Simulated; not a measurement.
Reactions of CH7GaSSi (`[SiH3]C[S][GaH2]`).

Isolated molecules relaxed with PBE0-D4/def2-TZVP; ΔE leaves out vibrations. CBS: MP2 limit from def2 TZ/QZ plus the TZ coupled-cluster correction, frozen cores. def2 core potentials past Kr. For Ga, Sn outer-core shells are correlated without core-valence functions, which leaves a few kJ/mol of doubt a bond. Scalar relativity is left out up to krypton. Each species was taken in one conformer, which may not be the lowest.

(1) Order these by ΔE at CCSD(T)/CBS, lowest first. (Best estimate.)
A. `[SiH3]C[S][GaH2]` + `C=CC(=O)O` → `O=[C](O)[GaH2]` + `C=CSC[SiH3]`
B. `[SiH3]C[S][GaH2]` + `NCF` → `FCNC[SiH3]` + `[SH][GaH2]`
C. `[SiH3]C[S][GaH2]` + `O[SiH2][SiH3]` → `[SiH3][GaH2]` + `O[SiH2]SC[SiH3]`
D. `[SiH3]C[S][GaH2]` + `S[SiH]1CO1` → `[SiH3]S[SiH]1CO1` + `C[S][GaH2]`
E. `[SiH3]C[S][GaH2]` + `[CH3][SnH3]` → `[CH3][SnH2][GaH2]` + `[SiH3]CS`
F. `[SiH3]C[S][GaH2]` + `[F][GaH][F]` → `[F][Ga]([F])[SiH3]` + `C[S][GaH2]`
G. `[SiH3]C[S][GaH2]` + `C=CNC` → `C=CN[CH2][GaH2]` + `[SiH3]CS`

Largest T1 diagnostic: 0.017, for `O=[C](O)[GaH2]`.

Results:

(1) D (-63.9 kJ/mol), F (-33.2 kJ/mol), C (+17.2 kJ/mol), B (+25.5 kJ/mol), E (+49.3 kJ/mol), G (+79.2 kJ/mol), A (+141.0 kJ/mol).

Wall-clock times of runs on species here: PBE0-D4/def2-TZVP vibrational analysis (14 runs), 9 s to 6.8 min each. They ran on 2 to 4 threads of various AMD EPYC, Arm Neoverse and Intel Xeon processors (where recorded). Some shared hosts; development build.
